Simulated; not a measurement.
The californium ion Cf77+, configuration [Ar] 3d3. Method: Dirac Kohn-Sham, PBE, spin-unpolarised, spherical densities, point nucleus; open shells are shared between the two j in proportion to 2j + 1; speed of light set to 274.072 atomic units (2 times the physical value, a model run); computed with a radial shooting solver on a logarithmic mesh with Libxc functionals.

Radial electron density D(r) = 4 pi r^2 rho(r):

```
   r/bohr * D(r) (the largest magnitude, 168, reaches the edge; | marks zero)
0.0007903 | *
0.0009808 |  *
 0.001217 |    *
 0.001511 |     *
 0.001875 |        *
 0.002327 |           *
 0.002888 |               *
 0.003585 |                    *
 0.004449 |                          *
 0.005566 |                                *
 0.006908 |                                     *
 0.008573 |                                         *
  0.01064 |                                          *
  0.01321 |                                         *
  0.01639 |                                       *
  0.02034 |                                       *
  0.02525 |                                          *
  0.03133 |                                                *
  0.03889 |                                                      *
  0.04826 |                                                     *
   0.0599 |                                           *
  0.07434 |                                *
  0.09226 |                             *
   0.1145 |                               *
   0.1421 |                             *
   0.1764 |                  *
   0.2189 |      *
   0.2717 |*
   0.3372 *
   0.4185 *
```

D(r) has 3 maxima, at r = 0.0107, 0.0421, 0.122 bohr, and minima at 0.0192, 0.0886 bohr, inside which lie 1.97, 11.06 electrons.

The run behind this took 0.08 s of wall time on one thread of Intel Xeon Platinum 8375C. The host was shared with other jobs.
